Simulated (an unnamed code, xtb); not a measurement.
C2H3AlGe: which of two structures lies lower

We compare I, a singlet given by its coordinates, with II, `[CH]1=[CH][Ge][AlH]1`, a singlet. Both are isolated molecules in the gas phase, relaxed with PBE0-D3(BJ)/pcseg-1.

I (Å):

```xyz
7

C     0.0647    1.0502    0.7067
C    -0.7915    1.2317   -0.3194
Al   -2.3545    0.2498    0.4583
Ge   -2.0768    1.4057   -1.6599
H     0.1737    1.7886    1.5082
H     0.7740    0.2160    0.7292
H    -2.4267   -0.4746    1.8643
```

Close contacts (Å): C1–C2 1.35, C1–Al3 2.56, C2–Al3 2.00, C2–Ge4 1.87, Al3–Ge4 2.43, C1–H5 1.10, C1–H6 1.10, Al3–H7 1.58.

II (Å):

```tsv
atom	x (Å)	y (Å)	z (Å)
C	-1.6326	0.7670	1.2560
C	-1.1266	1.5541	0.2549
Al	-0.0042	0.1219	-0.4130
Ge	-2.0774	-0.9699	0.3941
H	-2.0591	1.1548	2.1897
H	1.5568	0.1737	-0.6983
H	-1.3268	2.6293	0.1878
```

Which of the two would you expect CCSD(T)/def2-TZVP electronic energies to favour?

Too close to call at this level: CCSD(T)/def2-TZVP gives E(II) − E(I) = −0.73 kcal/mol.

How the difference moves with the method:

```tsv
level	geometry	E(II) − E(I) (kcal/mol)	departure from the last row (kcal/mol)	job, with rough time for the two
PBE0-D3(BJ)/pcseg-1	PBE0-D3(BJ)/pcseg-1	−2.91	−2.18	optimisation, 38 s
HF/def2-TZVP	PBE0-D3(BJ)/pcseg-1	−11.27	−10.55	part of the CCSD(T) run
MP2/def2-TZVP	PBE0-D3(BJ)/pcseg-1	+1.74	+2.47	part of the CCSD(T) run
CCSD(T)/def2-TZVP	PBE0-D3(BJ)/pcseg-1	−0.73		single point, 70 s
```

The largest departure from CCSD(T)/def2-TZVP is that of HF/def2-TZVP, 10.55 kcal/mol. Levels run at GFN2-xTB geometries aren't shown.

With harmonic frequencies from PBE0-D3(BJ)/pcseg-1 (ideal gas, rigid rotor, one conformer each, 1000 K, 1 atm): on the last row, ΔE + ΔZPE = −0.49, ΔH = −0.87, ΔG = +1.24 kcal/mol.

The correlated steps freeze 16 core orbitals; the filled d shell of Ge is correlated, in a basis made for valence electrons. Mirror images aren't counted in ΔG. Codes used: unnamed code; the last row on 2 threads of Arm Neoverse V2 on a shared host.
